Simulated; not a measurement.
C2H7NSi, SMILES `CC1N[SiH2]1`. Total charge 0; spin multiplicity 1.

Cartesian coordinates in Å:
```
C -0.290 1.018 1.092
C 0.367 -0.088 0.313
N -0.545 -1.181 -0.143
Si 0.211 -0.406 -1.488
H -1.207 1.351 0.601
H -0.558 0.681 2.099
H 0.379 1.877 1.187
H 1.308 -0.430 0.751
H -0.323 -2.112 0.179
H 1.336 -1.062 -2.196
H -0.678 0.353 -2.394
```

Problem. List the harmonic frequencies (cm⁻¹, unscaled) at PBE0-D4/def2-TZVP. (Estimate.)

Solution. The program gave: 215, 239, 374, 508, 555, 616, 663, 728, 747, 912, 944, 981, 1027, 1089, 1162, 1208, 1365, 1405, 1474, 1487, 2238, 2260, 3034, 3079, 3103, 3130, 3603.

Problem. Is this a minimum?

Solution. Yes, all 27 modes are real.

Problem. Give the ideal-gas thermochemistry at 298.15 K and 1 bar (rigid rotor, harmonic oscillator; point group C1, symmetry number 1).

Solution. Zero-point energy 228.2 kJ/mol; H(298) − E = 244.7 kJ/mol; entropy 299.9 J/(mol·K), of which translation 162.4, rotation 104.0, vibration 33.5; G(298) − E = 155.3 kJ/mol.

Problem. And at 400, 500, 600, 800 and 1000 K?

Solution. 
```
T (K)  H − E (kJ/mol)  S (J/mol/K)  G − E (kJ/mol)
  400           255.2        330.0           123.2
  500           267.7        357.8            88.8
  600           282.0        383.8            51.7
  800           314.7        430.7           -29.9
 1000           351.6        471.8          -120.2
```

Wall-clock times of runs on this molecule (11 atoms): PBE0-D4/def2-TZVP relaxation, 34 s; PBE0-D4/def2-TZVP vibrational analysis, 3.3 min. They ran on 2 threads of Arm Neoverse V1. The hosts were shared, and the program was a development build.
